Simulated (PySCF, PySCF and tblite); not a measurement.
A run on one conformer of C5H4OS, numbered as in [O:1]=[CH:2][c:3]1[cH:4][cH:5][s:6][cH:7]1, from an ensemble study. The sound level was CAM-B3LYP/pcSseg-1 (IEF-PCM, chloroform) on GFN2-xTB geometries.

Input:

```
{"job": {"xc": "PBE0", "basis": "3-21G", "kind": "nmr", "pop": false}, "charge": 0, "multiplicity": 1}
O     -2.785668     0.051135    -0.325537
C     -1.774678    -0.561394    -0.088644
C     -0.427629    -0.007672    -0.090155
C      0.751353    -0.755871     0.192193
C      1.872142    -0.002215     0.123868
S      1.526884     1.638375    -0.285571
C     -0.141601     1.306275    -0.365804
H     -1.804096    -1.641334     0.158518
H      0.744104    -1.803784     0.432336
H      2.888862    -0.299267     0.287050
H     -0.844247     2.078423    -0.609447
```

Command: OMP_NUM_THREADS=1 python ens_run.py task.json out

Output:

```
coarse grid: 10624 points
cycle   1  E = -662.2590859248  dE =  1.147e+00  |g| = 7.400e-01  |ddm| = 3.989e+00
cycle   2  E = -661.8458434850  dE =  4.132e-01  |g| = 1.601e+00  |ddm| = 3.126e+00
cycle   3  E = -662.3784326224  dE = -5.326e-01  |g| = 9.727e-02  |ddm| = 2.363e+00
cycle   4  E = -662.3787659107  dE = -3.333e-04  |g| = 9.282e-02  |ddm| = 2.609e-01
cycle   5  E = -662.3811107305  dE = -2.345e-03  |g| = 1.396e-02  |ddm| = 1.376e-01
cycle   6  E = -662.3811560342  dE = -4.530e-05  |g| = 4.779e-03  |ddm| = 2.084e-02
cycle   7  E = -662.3811608992  dE = -4.865e-06  |g| = 1.608e-03  |ddm| = 7.420e-03
final grid: 100488 points
cycle   8  E = -662.4085128170  dE = -8.223e-06  |g| = 1.139e-02  |ddm| = 2.626e-02
cycle   9  E = -662.4084469932  dE =  6.582e-05  |g| = 2.070e-02  |ddm| = 3.957e-02
cycle  10  E = -662.4085426849  dE = -9.569e-05  |g| = 2.696e-03  |ddm| = 2.728e-02
cycle  11  E = -662.4085442767  dE = -1.592e-06  |g| = 1.355e-04  |ddm| = 3.165e-03
cycle  12  E = -662.4085442809  dE = -4.160e-09  |g| = 8.336e-05  |ddm| = 3.274e-04
cycle  13  E = -662.4085442825  dE = -1.598e-09  |g| = 4.020e-05  |ddm| = 1.409e-04
cycle  14  E = -662.4085442829  dE = -4.216e-10  |g| = 7.814e-06  |ddm| = 5.428e-05
converged SCF energy = -662.4085442829

GIAO shielding tensors (ppm)
atom      isotropic    diamagn.    paramagn.     s11        s22        s33       span
  0 O     -275.255     397.398    -672.653   -883.503   -335.065    392.805   1276.307
  1 C       44.996     240.935    -195.938    -34.604     42.911    126.683    161.287
  2 C       84.212     251.136    -166.925     25.990     76.429    150.216    124.227
  3 C       95.612     251.607    -155.994     28.452     81.415    176.970    148.518
  4 C       91.137     266.158    -175.022     20.377     85.681    167.352    146.975
  5 S      387.219    1053.293    -666.074    288.497    393.468    479.694    191.197
  6 C       85.681     263.162    -177.481     10.844     71.081    175.118    164.273
  7 H       22.250      26.634      -4.384     19.044     21.234     26.472      7.428
  8 H       26.003      30.447      -4.444     23.706     25.480     28.822      5.116
  9 H       26.156      31.831      -5.676     23.185     25.862     29.420      6.234
 10 H       25.025      31.928      -6.904     21.619     25.368     28.087      6.467
```

What is wrong with this calculation?

The setting at fault: minimal or split-valence basis without polarisation functions. (The functional and solvent model also differ from the sound level's.) The calculation finished and met its thresholds.

Cost (inputs of 11 atoms), wall time on one thread of Arm Neoverse V2: PBE0/3-21G NMR shielding in PySCF, 3.8 s. The hosts were shared with other jobs.
